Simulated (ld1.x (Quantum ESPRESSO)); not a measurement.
**Am (Z = 95): ultrasoft pseudisation with PBE, scalar-relativistic reference atom.**

```json
{
 "Element": "americium (Am)",
 "Generator": "ld1.x (Quantum ESPRESSO) 7.5",
 "Type": "ultrasoft",
 "Functional": "PBE",
 "Relativity": "scalar-relativistic",
 "Frozen core": "[Xe] 4f14 5d10",
 "Valence charge": "17",
 "Reference configuration": "5f7 6s2 6p6 6d0 7s2 7p0",
 "Partial waves": "6s (bound): rcut 2.46, rcutus 2.62 bohr; 7s (bound): rcut 2.46, rcutus 2.62 bohr; 6p (bound): rcut 2.72, rcutus 3.24 bohr; 7p (bound, empty): rcut 2.72, rcutus 3.24 bohr; 6d (bound, empty): rcut 3.46, rcutus 4.56 bohr; 6d channel at 1.4 Ry: rcut 3.46, rcutus 4.56 bohr; 5f (bound): rcut 1.00, rcutus 1.26 bohr; 5f channel at 0.85 Ry: rcut 1.00, rcutus 1.26 bohr",
 "Local potential": "all-electron potential smoothed inside 3.56 bohr (lloc = -2)",
 "Core correction": "Bessel-smoothed model core inside 0.70 bohr",
 "Augmentation charge": "PSQ, inside the norm-conserving radii"
}
```

(1) Estimate the cutoffs (Ry, on a coarse ladder) from which the occupation-weighted sum of valence levels, in a spherical-Bessel basis at the reference potential, stays within 10 and 1 mRy of its value at 400 Ry.

(2) What does a ghost test show?

(3) Is the overlap operator S = 1 + Σ q|β⟩⟨β| positive definite (Bessel basis up to 400 Ry)?

(4) Which valence shell sets the plane-wave cutoff?

Answers

(1) 110 Ry and 200 Ry.

(2) No extra level below or beside the all-electron valence levels (s, p, d, f tested).

(3) Yes: its lowest eigenvalue is 0.07 (p channel).

(4) 5f: its level needs 120 Ry to come within 1 mRy, against 15 Ry for 7s.

Test run stopped at test 1 of 7 (negative rho).

Timing: the run behind this needed 1.7 s on one thread (processor not recorded).
